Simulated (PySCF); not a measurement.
PySCF input (MN15/def2-TZVPD):

```python
from pyscf import gto, scf, dft

mol = gto.M(
    atom='''
    Be   -0.00244410    0.49155060   -0.08914113
    F     1.18983741   -0.20123978   -0.52014940
    F    -1.18875115   -0.01722715    0.55976768
    ''',
    basis='def2-tzvpd',
    charge=-1,
    spin=1,
    verbose=4,
)

mf = dft.UKS(mol, xc='mn15').density_fit(auxbasis='def2-universal-jkfit')
mf.grids.level = 4
mf.conv_tol = 1e-9
mf.max_cycle = 100
mf.max_memory = 1500
mf.kernel()
if not mf.converged:
    mf = mf.newton()
    mf.kernel(mf.make_rdm1())
for _ in range(2):
    mo, _, stable, _ = mf.stability(return_status=True)
    if stable:
        break
    mf.kernel(mf.make_rdm1(mo, mf.mo_occ))
mf.analyze()
```

Output:

```
PySCF version 2.14.0

[INPUT] verbose = 4
[INPUT] num. atoms = 3
[INPUT] num. electrons = 23
[INPUT] charge = -1
[INPUT] spin (= nelec alpha-beta = 2S) = 1
[INPUT] symmetry False subgroup None
[INPUT] Mole.unit = angstrom
[INPUT] Symbol           X                Y                Z      unit          X                Y                Z       unit  Magmom
[INPUT]  1 Be    -0.002444100000   0.491550600000  -0.089141130000 AA   -0.004618679621   0.928896010366  -0.168452322134 Bohr   0.0
[INPUT]  2 F      1.189837410000  -0.201239780000  -0.520149400000 AA    2.248466837662  -0.380288069568  -0.982939909857 Bohr   0.0
[INPUT]  3 F     -1.188751150000  -0.017227150000   0.559767680000 AA   -2.246414103762  -0.032554595407   1.057807608583 Bohr   0.0

nuclear repulsion = 42.740098310266
number of shells = 38
number of NR pGTOs = 141
number of NR cGTOs = 102
basis = def2-tzvpd
ecp = {}

******** <class 'pyscf.df.df_jk.DFUKS'> ********
method = DFUKS
initial guess = minao
damping factor = 0
level_shift factor = 0
DIIS = <class 'pyscf.scf.diis.CDIIS'>
diis_start_cycle = 1
diis_space = 8
diis_damp = 0
SCF conv_tol = 1e-09
SCF conv_tol_grad = None
SCF max_cycles = 100
direct_scf = False
number electrons alpha = 12  beta = 11
XC library pyscf.dft.libxc version 7.1.2
    S. Lehtola, C. Steigemann, M. J. T. Oliveira, and M. A. L. Marques,  SoftwareX 7, 1–5 (2018)
XC functionals = mn15
    H. S. Yu, X. He, S. L. Li, and D. G. Truhlar,  Chem. Sci. 7, 5032–5051 (2016)
    H. S. Yu, X. He, S. L. Li, and D. G. Truhlar,  Chem. Sci. 7, 5032–5051 (2016)
radial grids:
    Treutler-Ahlrichs [JCP 102, 346 (1995); DOI:10.1063/1.469408] (M4) radial grids

becke partition: Becke, JCP 88, 2547 (1988); DOI:10.1063/1.454033
pruning grids: <function nwchem_prune>
grids dens level: 4
symmetrized grids: False
atomic radii adjust function: <function treutler_atomic_radii_adjust>
small_rho_cutoff = 0
Set gradient conv threshold to 3.16228e-05
tot grids = 85552
******** <class 'pyscf.df.df.DF'> ********
auxbasis = def2-universal-jkfit
init E= -214.402214008534
  alpha nocc = 12  HOMO = -0.113419178530293  LUMO = 0.0152103991104293
  beta  nocc = 11  HOMO = -0.559435399719126  LUMO = -0.1134191785303

WARN: HOMO -0.113419178530293 >= LUMO -0.1134191785303

cycle= 1 E= -214.354297800423  delta_E= 0.0479  |g|= 0.661  |ddm|= 1.24
[...]
  beta  nocc = 11  HOMO = -0.231765756729606  LUMO = 0.177652969659862
  HOMO = 0.0449474318342  LUMO = 0.17765296966  gap/eV = 3.61110
Extra cycle  E= -214.515489468539  delta_E= -5.75e-11  |g|= 1.01e-05  |ddm|= 0.000142
converged SCF energy = -214.515489468539  <S^2> = 0.7513513  2S+1 = 2.0013508
uhf_internal: lowest eigs of H = [0.12215273 0.13247651 0.14710014]
<class 'pyscf.df.df_jk.DFUKS'> wavefunction is stable in the internal stability analysis
**** SCF Summaries ****
Total Energy =                        -214.515489468538675
Nuclear Repulsion Energy =              42.740098310265957
One-electron Energy =                 -389.262187343359471
Two-electron Energy =                  132.006599564554875
Two-electron Coulomb Energy =          155.875524340438830
DFT Exchange-Correlation Energy =      -23.868924775883954
HOMO-LUMO gap [eV] =                     3.611101616765339
**** MO energy ****
                             alpha | beta                alpha | beta
MO #1   energy= -24.0351744735641  | -24.0347727501864  occ= 1 | 1
MO #2   energy= -24.0351530552904  | -24.0347508065155  occ= 1 | 1
MO #3   energy= -3.83477763801316  | -3.8313626583439   occ= 1 | 1
MO #4   energy= -0.965946229962994 | -0.964566676262782 occ= 1 | 1
MO #5   energy= -0.962101832930457 | -0.960484826437559 occ= 1 | 1
MO #6   energy= -0.305403403478139 | -0.30447978377146  occ= 1 | 1
MO #7   energy= -0.29558918967871  | -0.291873052341009 occ= 1 | 1
MO #8   energy= -0.264306411273131 | -0.263265890553551 occ= 1 | 1
MO #9   energy= -0.262680880468633 | -0.258171393597867 occ= 1 | 1
MO #10  energy= -0.237798012855695 | -0.238575201838972 occ= 1 | 1
MO #11  energy= -0.232769099893999 | -0.231765756729606 occ= 1 | 1
MO #12  energy= 0.0449474318342169 | 0.177652969659862  occ= 1 | 0
MO #13  energy= 0.153979294204401  | 0.200266216881336  occ= 0 | 0
MO #14  energy= 0.162149282807781  | 0.209775561202557  occ= 0 | 0
MO #15  energy= 0.171222543192037  | 0.215487264454259  occ= 0 | 0
MO #16  energy= 0.210170419331057  | 0.267374090931249  occ= 0 | 0
MO #17  energy= 0.254439144091257  | 0.283590872009599  occ= 0 | 0
MO #18  energy= 0.286556599122459  | 0.305780302620781  occ= 0 | 0
MO #19  energy= 0.291524659300873  | 0.321497861180362  occ= 0 | 0
MO #20  energy= 0.316413516994766  | 0.335466902862043  occ= 0 | 0
MO #21  energy= 0.317626020478687  | 0.337466509424342  occ= 0 | 0
MO #22  energy= 0.319155147327775  | 0.359103594013558  occ= 0 | 0
MO #23  energy= 0.331080590531152  | 0.360118197535431  occ= 0 | 0
MO #24  energy= 0.351338514876521  | 0.366734637240811  occ= 0 | 0
MO #25  energy= 0.376188500371344  | 0.390912884719406  occ= 0 | 0
MO #26  energy= 0.449402330210404  | 0.495966921682279  occ= 0 | 0
MO #27  energy= 0.481914166396596  | 0.512836977126408  occ= 0 | 0
MO #28  energy= 0.528047376557551  | 0.574266424785235  occ= 0 | 0
MO #29  energy= 0.578937357765898  | 0.584348010311254  occ= 0 | 0
MO #30  energy= 0.593641161846444  | 0.614090746209498  occ= 0 | 0
MO #31  energy= 0.594799532555746  | 0.650792902649148  occ= 0 | 0
MO #32  energy= 0.629765527553147  | 0.657720681760308  occ= 0 | 0
MO #33  energy= 0.671697507333394  | 0.692358269933683  occ= 0 | 0
MO #34  energy= 0.68184042921091   | 0.694937906689388  occ= 0 | 0
MO #35  energy= 0.764279581758033  | 0.765553764786389  occ= 0 | 0
MO #36  energy= 0.769902065931231  | 0.833899872830853  occ= 0 | 0
MO #37  energy= 0.79710426748389   | 0.842290159742207  occ= 0 | 0
MO #38  energy= 0.833542180565236  | 0.842320170174463  occ= 0 | 0
MO #39  energy= 0.838850769842627  | 0.855174022463468  occ= 0 | 0
MO #40  energy= 0.847737645866757  | 0.857750177243413  occ= 0 | 0
MO #41  energy= 0.874394320331825  | 0.865017657658682  occ= 0 | 0
MO #42  energy= 0.892391301123592  | 0.887530625777482  occ= 0 | 0
MO #43  energy= 0.895420185360979  | 0.902907546575422  occ= 0 | 0
MO #44  energy= 0.91290353127973   | 0.912047156468752  occ= 0 | 0
MO #45  energy= 1.02630136206771   | 1.06304853713303   occ= 0 | 0
MO #46  energy= 1.05996640446134   | 1.11891832574828   occ= 0 | 0
MO #47  energy= 1.17878104306136   | 1.18127275076556   occ= 0 | 0
MO #48  energy= 1.19271829720844   | 1.22581637402945   occ= 0 | 0
MO #49  energy= 1.19319785309946   | 1.24335752218617   occ= 0 | 0
MO #50  energy= 1.20219385914286   | 1.29920952454739   occ= 0 | 0
MO #51  energy= 1.3119393313951    | 1.30784811056862   occ= 0 | 0
MO #52  energy= 1.42246050295447   | 1.41301004096951   occ= 0 | 0
MO #53  energy= 1.5933808469148    | 1.60887248699075   occ= 0 | 0
MO #54  energy= 1.60455706777457   | 1.60931071484866   occ= 0 | 0
MO #55  energy= 2.46007259938497   | 2.45835208317062   occ= 0 | 0
MO #56  energy= 2.46223136329324   | 2.45950791870565   occ= 0 | 0
MO #57  energy= 2.47815930561325   | 2.47614466336447   occ= 0 | 0
MO #58  energy= 2.48068370728775   | 2.47741688025391   occ= 0 | 0
MO #59  energy= 2.48885719864442   | 2.48776788353949   occ= 0 | 0
MO #60  energy= 2.49531220499611   | 2.49085117437656   occ= 0 | 0
MO #61  energy= 2.50602185073516   | 2.50134708955828   occ= 0 | 0
MO #62  energy= 2.54010980356925   | 2.55243125048605   occ= 0 | 0
MO #63  energy= 2.81438789455419   | 2.81882558677635   occ= 0 | 0
MO #64  energy= 2.81676307567162   | 2.82005247370715   occ= 0 | 0
MO #65  energy= 3.52835804039301   | 3.52307707420393   occ= 0 | 0
MO #66  energy= 3.56470967265488   | 3.56514539049206   occ= 0 | 0
MO #67  energy= 3.56993498722447   | 3.56568814654515   occ= 0 | 0
MO #68  energy= 3.5903427139783    | 3.58953239426609   occ= 0 | 0
MO #69  energy= 3.63270234792179   | 3.63627664293088   occ= 0 | 0
MO #70  energy= 3.74892180435442   | 3.75536337569929   occ= 0 | 0
MO #71  energy= 4.30594049461825   | 4.30196816378826   occ= 0 | 0
MO #72  energy= 4.40083530173224   | 4.39692746163133   occ= 0 | 0
MO #73  energy= 5.7777665141879    | 5.78542618857755   occ= 0 | 0
MO #74  energy= 6.09482516338785   | 6.11642409973385   occ= 0 | 0
MO #75  energy= 6.58689883234536   | 6.59486035480897   occ= 0 | 0
MO #76  energy= 6.96059730132774   | 6.95957838904961   occ= 0 | 0
MO #77  energy= 6.97587492124182   | 6.97499122711564   occ= 0 | 0
MO #78  energy= 6.97595463779622   | 6.97537007697821   occ= 0 | 0
MO #79  energy= 6.98094038290961   | 6.98004896047232   occ= 0 | 0
MO #80  energy= 6.98176931925109   | 6.98092060426148   occ= 0 | 0
MO #81  energy= 6.9853076128299    | 6.98429327026542   occ= 0 | 0
MO #82  energy= 6.98538968945179   | 6.98437138039622   occ= 0 | 0
MO #83  energy= 6.98545597651409   | 6.98450267688806   occ= 0 | 0
MO #84  energy= 6.98618044104861   | 6.98510973032928   occ= 0 | 0
MO #85  energy= 6.99112932965826   | 6.99018637046405   occ= 0 | 0
MO #86  energy= 7.00699281769521   | 7.00796388704405   occ= 0 | 0
MO #87  energy= 7.04022705177272   | 7.03975529937098   occ= 0 | 0
MO #88  energy= 7.15073679287894   | 7.154080434672     occ= 0 | 0
MO #89  energy= 7.42443660756672   | 7.43090691485569   occ= 0 | 0
MO #90  energy= 7.92149015010261   | 7.94799563799514   occ= 0 | 0
MO #91  energy= 8.48126212882564   | 8.48133921553497   occ= 0 | 0
MO #92  energy= 8.48161263743476   | 8.48194082229483   occ= 0 | 0
MO #93  energy= 8.49007273270262   | 8.49029280658318   occ= 0 | 0
MO #94  energy= 8.49274468715663   | 8.49376912362003   occ= 0 | 0
MO #95  energy= 8.50176732774429   | 8.50177524435618   occ= 0 | 0
MO #96  energy= 8.50231820756245   | 8.50301555864202   occ= 0 | 0
MO #97  energy= 8.50588478962124   | 8.50526610738611   occ= 0 | 0
MO #98  energy= 8.54989353382      | 8.55263895215283   occ= 0 | 0
MO #99  energy= 8.76049479489005   | 8.76142645075906   occ= 0 | 0
MO #100 energy= 8.7994846533903    | 8.80440096868551   occ= 0 | 0
MO #101 energy= 54.9808367275041   | 54.9818396584763   occ= 0 | 0
MO #102 energy= 55.0633628718197   | 55.064339716317    occ= 0 | 0

To work with the spin densities directly, `use mulliken_meta_spin()` only printing them here.
```
